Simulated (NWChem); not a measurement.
```csv
,SMILES,formula,geometry optimised at
A,C[S][Mg][SiH3],CH6MgSSi,PBE0/def2-SVP
B,CB(F)[SeH],CH4BFSe,PBE0/def2-SVP
C,[F][In]([F])[N]=C=O,CF2InNO,PBE0/def2-SVP
D,[NH2][GaH][F],GaNH3F,B3LYP/6-31G* (spherical d)
```

### Question
Rank by dipole moment, lowest first, as NWChem gives it at B97-D/def2-SVP; def2 core potentials past Kr. Flexible species stand in one conformer each, which need not be the lowest.

### Answer
C (0.22 D), A (1.28 D), B (1.73 D), D (2.71 D)
